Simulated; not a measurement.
Worked example: InH2F + C2H4I2 → InH2I + C2H4FI

Species: InH2F `[F][InH2]`, singlet; C2H4I2 `ICCI`, singlet; InH2I `[InH2][I]`, singlet; C2H4FI (1-fluoro-2-iodoethane) `FCCI`, singlet. The partners trade F for I: In–F and C–I bonds give way to In–I and C–F.

Shapes, held fixed at every level: PBE0-D4/def2-TZVP. Flexible molecules stand in one conformer, not always the lowest. Programs: an electronic-structure code. The zero-point and thermal change to 298 K, harmonic and unscaled (PBE0-D4/def2-TZVP), is +3.8 kJ/mol.

At CCSD(T)/def2-TZVPP; 1 Eh = 2625.50 kJ/mol:

| species | energy (Eh) |
| --- | --- |
| InH2F | -290.431529 |
| C2H4I2 | -672.759388 |
| InH2I | -487.854841 |
| C2H4FI | -475.349973 |

**Question.** Work out ΔH(298 K) of the reaction at this level.

**Answer.** 
1. Products less reactants: (-487.854841) + (-475.349973) − [(-290.431529) + (-672.759388)] = -0.013897 Eh = -36.5 kJ/mol.
2. With the thermal change: -36.5 + (+3.8) = -32.7 kJ/mol.

Other levels give -69.6 (HF/def2-TZVPP) to -39.7 kJ/mol (wB97M-V/def2-TZVPP). No measured value is set beside it here. For atoms past krypton def2 sets carry core potentials with scalar relativity. Outer-core shells of I, In are correlated in most correlated rows, in sets that cover them unevenly. CCSD(T)/def2-TZVPP lies outside the range of all other levels here, so it shouldn't be taken on trust. The median of the other levels is -48.0 kJ/mol.

Timing: 24 timed runs behind this (inputs of 4 to 8 atoms) took 0.7 s to 2.1 min of wall time each (median 4.8 s), on 2 to 4 threads of Intel Xeon 6975P-C (where recorded). For example: wB97M-V/def2-TZVPP single point (4 runs), 2.9 to 9 s each; PBE0-D4/def2-TZVP vibrational analysis (4 runs), 18 s to 2.1 min each. The times give a sense of scale, and aren't a controlled comparison. Some hosts were shared, and the program was a development build.
